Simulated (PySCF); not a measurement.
Delta-SCF ions had no search for a lower state. Excitations are Tamm–Dancoff values on a coarser integration grid. The basis has no diffuse functions, so Rydberg states are missing or too high.

Cartesian coordinates (Å):
SMILES: C1C[SiH2]C1
```xyz
12

C     -0.9747     0.1621     0.4362
C     -0.3768    -1.1406    -0.1625
Si     1.2630    -0.2140    -0.2103
C      0.0407     1.2145    -0.0875
H     -0.9282     0.1191     1.5277
H     -2.0156     0.3553     0.1629
H     -0.5098    -2.0488     0.4232
H     -0.7570    -1.3157    -1.1722
H      2.0722    -0.3968     1.0273
H      2.1727    -0.3378    -1.3850
H      0.2211     2.0752     0.5545
H     -0.2453     1.5715    -1.0803
```
Charge 0, spin multiplicity 1.

**Question.** Estimate the S1 oscillator strength, brightest of the four lowest singlets (TDA), HOMO–LUMO gap, vertical ionisation energy (Delta-SCF) and T1 excitation (TDA) that PBE0-D3(BJ)/def2-TZVP run with PySCF returns for this input.

**Answer.** 
| Property | Result |
|---|---|
| S1 oscillator strength | 0.018 |
| brightest of the four lowest singlets (TDA) | 7.65 eV |
| HOMO–LUMO gap | 8.27 eV |
| vertical ionisation energy (Delta-SCF) | 9.85 eV |
| T1 excitation (TDA) | 6.45 eV |
